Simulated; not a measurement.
Task: Name a neutral molecule of C, N, Si and H with HOMO energy (B3LYP/def2-TZVPP) between -7.00 and -6.70 eV and HOMO energy (PBE/def2-TZVPP) between -5.70 and -5.40 eV (PBE0-D4/def2-TZVP geometry).

Result: `NC/N=C/[SiH3]` (-6.79 eV, -5.54 eV); `NC[SiH3]` (-6.73 eV, -5.49 eV); `C/N=C\[SiH3]` (-6.76 eV, -5.60 eV); `C=N[SiH2]C` (-6.87 eV, -5.67 eV); `N=C[SiH2]N` (-6.89 eV, -5.67 eV); `C=N[SiH2]N` (-6.75 eV, -5.56 eV). Other molecules can fit too; these were computed, each in one conformer that needn't be the lowest.

B3LYP here is the variant with VWN-RPA as its local correlation; programs differ in this.

Wall-clock times of runs on species here: PBE0-D4/def2-TZVP vibrational analysis (5 runs), 81 s to 3.1 min each. They ran on 2 to 4 threads of various Arm Neoverse and Intel Xeon processors (where recorded). Some shared hosts; development build.
